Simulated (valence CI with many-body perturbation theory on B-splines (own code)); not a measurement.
The numbers below are computed, except where a source is named.
## Sensitivity of CI+MBPT for Th68+

Method: valence CI with perturbative core correlation (CI+MBPT): four valence electrons over a frozen Dirac-Fock core [Ar], radial functions for each j: 6 s, 6 p, 5 d, 5 f, 1 g, with the one-electron correlation potential Σ1 (screened to all orders), the two-electron term Σ2, the three-electron term Σ3, Breit, model QED; selected single and double excitations, second order for the rest, scaled by the run's own slope (own B-spline code, finite nucleus).

The last digits are not significant, and no measured levels were compared; by estimate large intervals hold to a few tenths of a per cent, small ones and those within an open d or f shell to about a per cent. The list stops below the first excitations out of the core. Only levels of the ground parity were solved; by the run's estimate the other parity begins above the list, which can be wrong where configurations are misplaced.

The reference run has the lowest level (3d3/2^4) J=0 and an ionisation energy of 8179.92 eV. Its largest variational space holds 7343 state functions.

Levels are named by their leading jj configuration (3d3/2^4 stands for four electrons in 3d with j = 3/2), which in mixed levels can hold well under half, so a name can repeat and another be missing.

Changed runs:
A. highest l in the core sums 6 → 4
B. shift of the energy in Σ1 (hartree) 0 → -86.4
C. hole-hole ladder in Σ2 on → off; highest l with Σ1, explicit Σ2 and valence Breit (higher l get mean screening factors) 3 → 0
D. scale of Σ1 1 → 0 (bad on purpose)

Excitation energies of the reference run in cm⁻¹, and shifts in cm⁻¹:

```json
{"Level": "(3d3/2^3 3d5/2) J=1", "Reference": "1387380", "A": "+122", "B": "-26832", "C": "-8479", "D": "-3502"}
{"Level": "(3d3/2^3 3d5/2) J=4", "Reference": "1500130", "A": "+202", "B": "-26841", "C": "+17770", "D": "-3519"}
{"Level": "(3d3/2^3 3d5/2) J=2", "Reference": "1552340", "A": "+85", "B": "-27078", "C": "+5902", "D": "-3572"}
{"Level": "(3d3/2^3 3d5/2) J=3", "Reference": "1582770", "A": "+126", "B": "-27005", "C": "+7200", "D": "-3572"}
{"Level": "Ionisation energy (eV)", "Reference": "8179.92", "A": "+0.12", "B": "-1.01", "C": "+2.10", "D": "-2.75"}
```

Time and hardware: 5 timed runs behind this took 6.9 to 16 s of wall time each (median 16 s), on one thread of Arm Neoverse V1. The hosts were shared with other jobs.
